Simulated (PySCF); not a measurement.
All values below come from B3LYP-D3(BJ)/def2-TZVP // PBE-D3(BJ)/def2-SVP (PySCF). Isolated molecules, 0 K electronic values unless said otherwise. One relaxed conformer stands for a flexible species; it need not be the lowest. B3LYP has the VWN-RPA correlation part, as in Gaussian. 

Reference species: [Zn(N(CH3)2)2] (neutral, multiplicity 1).

```json
{
 "charge on the central atom (meta-Löwdin)": "1.12 e",
 "HOMO–LUMO gap": "5.00 eV"
}
```

Changed species: [Zn(N(CH3)2)(H)] (1 of 2 N(CH3)2 replaced by H; the reference has 0 of 2 N(CH3)2 replaced by H).

Task: Predict the effect on the charge on the central atom (meta-Löwdin) and HOMO–LUMO gap.

Result: the charge on the central atom (meta-Löwdin) falls by 0.15 e, to 0.97 e; the HOMO–LUMO gap falls by 0.10 eV, to 4.90 eV.
